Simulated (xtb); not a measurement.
Someone meant to run GFN2-xTB with ALPB(water) in xtb on H$_{9}$PSi$_{3}$, triplet, at the geometry of the source list (a higher spin typed on purpose: for a closed-shell molecule this is an excited state).

Input for xtb:
```
$ xtb mol.xyz --gfn 2 --chrg 0 --uhf 2 --json

# file mol.xyz
12

Si   -0.67310000    1.76730000   -0.64830000
P     0.24000000   -0.23330000   -0.97070000
Si    1.93000000   -0.21970000    0.47290000
Si   -1.21900000   -1.58440000    0.02230000
H     0.29470000    2.75260000   -1.12500000
H    -0.98700000    2.02670000    0.76020000
H    -1.90120000    1.80100000   -1.43910000
H     2.88610000    0.77450000   -0.00870000
H     2.50540000   -1.56260000    0.45900000
H     1.50880000    0.12150000    1.83530000
H    -0.62950000   -2.92110000    0.01040000
H    -2.44460000   -1.53560000   -0.77150000
H    -1.51050000   -1.18700000    1.40320000
```

It wrote (shortened):

```
   ID    Z sym.   atoms
    1   14 Si     1, 3, 4
    2   15 P      2
    3    1 H      5-12

           -------------------------------------------------
          |                Calculation Setup                |
           -------------------------------------------------

           -------------------------------------------------
          |                 G F N 2 - x T B                 |
           -------------------------------------------------

          ...................................................
          :                      SETUP                      :
          :.................................................:
          :  # basis functions                  48          :
          :  # atomic orbitals                  44          :
          :  # shells                           20          :
          :  # electrons                        25          :
          :  max. iterations                   250          :
          :  Hamiltonian                  GFN2-xTB          :
          :  restarted?                      false          :
          :  GBSA solvation                  false          :
          :  PC potential                    false          :
          :  electronic temp.          300.0000000     K    :
          :  accuracy                    1.0000000          :
          :  -> integral cutoff          0.2500000E+02      :
          :  -> integral neglect         0.1000000E-07      :
          :  -> SCF convergence          0.1000000E-05 Eh   :
          :  -> wf. convergence          0.1000000E-03 e    :
          :  Broyden damping             0.4000000          :
          :  net charge                          0          :
          :  unpaired electrons                  2          :
          ...................................................

 iter      E             dE          RMSdq      gap      omega  full diag
   1    -11.6287365 -0.116287E+02  0.805E+00    2.77       0.0  T
   2    -11.8446706 -0.215934E+00  0.324E+00    2.39       1.0  T
   3    -11.8460617 -0.139116E-02  0.200E+00    2.68       1.0  T
   4    -11.8463913 -0.329597E-03  0.868E-01    2.50       1.0  T
   5    -11.8470285 -0.637138E-03  0.517E-01    2.69       1.0  T
   6    -11.8471165 -0.880288E-04  0.177E-01    2.64       1.0  T
   7    -11.8471379 -0.214196E-04  0.950E-02    2.64       1.0  T
   8    -11.8471473 -0.939295E-05  0.490E-02    2.65       1.0  T
   9    -11.8471530 -0.566948E-05  0.141E-02    2.65       2.0  T
[...]
         :: total energy             -11.747630121626 Eh    ::
[...]
     8   1 H        0.919    -0.083     4.990     3.494
     9   1 H        0.919    -0.082     4.985     3.492
    10   1 H        0.918    -0.087     5.133     3.544
    11   1 H        0.919    -0.064     4.462     3.304
    12   1 H        0.919    -0.064     4.463     3.304

 Mol. C6AA /au·bohr⁶  :       4161.494240
 Mol. C8AA /au·bohr⁸  :     197523.378749
 Mol. α(0) /au        :        120.165300

Wiberg/Mayer (AO) data.
largest (>0.10) Wiberg bond orders for each atom

 ---------------------------------------------------------------------------
     #   Z sym  total        # sym  WBO       # sym  WBO       # sym  WBO
 ---------------------------------------------------------------------------
     1  14 Si   3.653 --     2 P    0.940     5 H    0.887     7 H    0.886
                             6 H    0.882
     2  15 P    3.304 --     4 Si   1.047     1 Si   0.940     3 Si   0.940
     3  14 Si   3.653 --     2 P    0.940     8 H    0.887     9 H    0.886
                            10 H    0.882
     4  14 Si   2.883 --     2 P    1.047    11 H    0.885    12 H    0.885
     5   1 H    0.993 --     1 Si   0.887
     6   1 H    0.992 --     1 Si   0.882
     7   1 H    0.993 --     1 Si   0.886
     8   1 H    0.993 --     3 Si   0.887
     9   1 H    0.993 --     3 Si   0.886
    10   1 H    0.992 --     3 Si   0.882
    11   1 H    0.994 --     4 Si   0.885
    12   1 H    0.994 --     4 Si   0.885
 ---------------------------------------------------------------------------

Topologies differ in total number of bonds
Writing topology from bond orders to xtbtopo.mol

molecular dipole:
                 x           y           z       tot (Debye)
 q only:       -0.392       0.132       1.144
   full:       -0.106       0.200       0.600       1.630
molecular quadrupole (traceless):
                xx          xy          yy          xz          yz          zz
 q only:        2.537       0.953       2.129       1.096      -2.484      -4.666
  q+dip:        1.004       0.132       1.122       0.977      -0.665      -2.127
   full:        1.693       0.199       1.727       1.455      -1.245      -3.420

           -------------------------------------------------
          | TOTAL ENERGY              -11.747630121626 Eh   |
          | GRADIENT NORM               0.008775707419 Eh/α |
          | HOMO-LUMO GAP               2.651560738597 eV   |
           -------------------------------------------------

normal termination of xtb
```

Problem. What went wrong, and how is it mended?

Solution. The first line of the XYZ file counts one atom too few, so the last H is dropped and a 25-electron doublet is computed. The command also lacks `--alpb water`, so the run is in the gas phase; this matters far less (the solvation free energy in the correct run is only -0.0006 Eh). The run ends without an error, but with the wrong result: -11.74763 Eh against -12.14802 Eh for the correct input (251.3 kcal/mol). Signs: gap 2.65 eV in place of 0.00 eV (zero because, at this unrelaxed threefold-symmetric geometry, the triplet's upper unpaired electron is shared half and half between two degenerate orbitals); gradient norm 0.009 Eh/bohr in place of 0.052 Eh/bohr. Mend: give the true count and add `--alpb water`.
```diff
-$ xtb mol.xyz --gfn 2 --chrg 0 --uhf 2 --json
+$ xtb mol.xyz --gfn 2 --chrg 0 --uhf 2 --alpb water --json
 # file mol.xyz
-12
+13
```
